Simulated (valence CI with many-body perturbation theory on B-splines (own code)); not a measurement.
Results of a calculation; reference values are marked as such.
# Hs³⁶⁺: what each term of the Hamiltonian does

Level of theory: valence CI with perturbative core correlation (CI+MBPT): four valence electrons over a frozen Dirac-Fock core [Xe] 4f14, radial functions for each j: 9 s, 9 p, 10 d, 8 f, 5 g, 3 h, 1 i, with the one-electron correlation potential Σ1, the two-electron term Σ2, the three-electron term Σ3, Breit, model QED; selected CI, second order for the rest (own B-spline code, finite nucleus).

The last digits are not significant, and no measured levels were compared; by estimate large intervals hold to a few tenths of a per cent, small ones and those within an open d or f shell to about a per cent. The list stops below the first excitations out of the core. Only levels of the ground parity were solved; by the run's estimate the other parity begins above the list, which can be wrong where configurations are misplaced.

Each rung adds one term. CI alone is the Dirac-Coulomb CI over the frozen core; QED comes last and gives the full result, which names the levels. Energies are above (5d3/2^4) J=0 on the same rung, in cm⁻¹.

Levels are named by their leading jj configuration (3d3/2^4 stands for four electrons in 3d with j = 3/2), which in mixed levels can hold well under half, so a name can repeat and another be missing. Letters in brackets count levels of one name in rising energy.

```tsv
Level	CI alone	+ Σ1	+ Σ2	+ Σ3	+ Breit	Full
(5d3/2^3 5d5/2) J=1	232852	234840	235694	236017	232516	233074
(5d3/2^3 5d5/2) J=4	267801	269822	268533	268420	264489	265049
(5d3/2^3 5d5/2) J=2	273374	275415	274769	274684	270956	271525
(5d3/2^3 5d5/2) J=3	281703	283745	282248	282002	278254	278819
(5d3/2^2 5d5/2^2) J=2 [a]	487649	491606	493006	493245	486284	487392
(5d3/2^2 5d5/2^2) J=0 [a]	487766	491745	494208	494188	487290	488405
(5d3/2^2 5d5/2^2) J=4 [a]	499406	503414	503718	503917	496575	497696
(5d3/2^2 5d5/2^2) J=3 [a]	501998	506004	506285	506253	499068	500186
(5d3/2^2 5d5/2^2) J=5	515406	519422	518213	518134	510582	511697
(5d3/2^2 5d5/2^2) J=6	526086	530119	527980	527995	520152	521268
(5d3/2^2 5d5/2^2) J=1	523369	527389	528020	527797	520714	521835
(5d3/2^2 5d5/2^2) J=3 [b]	531833	535834	535279	534974	527718	528830
(5d3/2^2 5d5/2^2) J=4 [b]	537179	541207	540302	539634	532155	533276
(5d3/2^2 5d5/2^2) J=2 [b]	538134	542154	542055	541671	534423	535542
(5d3/2^2 5d5/2^2) J=2 [c]	567084	571095	572434	571769	564724	565843
(5d3/2^2 5d5/2^2) J=4 [c]	582024	586059	584225	583464	576193	577317
(5d3/2^2 5d5/2^2) J=2 [d]	612036	616100	615075	613763	606680	607809
(5d3/2^2 5d5/2^2) J=0 [b]	651755	655859	656105	654478	647553	648694
(5d3/2 5d5/2^3) J=4 [a]	754243	760216	762403	762293	751606	753279
```

How does the ionisation energy move along the ladder, and which term matters most?

CI alone 1251.6, + Σ1 1254.2, + Σ2 1256.1, + Σ3 1256.1, + Breit 1255.1, + QED 1255.2 eV. The largest step is Σ1, 2.6 eV. NIST lists 1253 ± 5 eV (theoretical).

The run behind this needed 2.5 min on one thread of Arm Neoverse V1. The host was shared, so the time is rough.
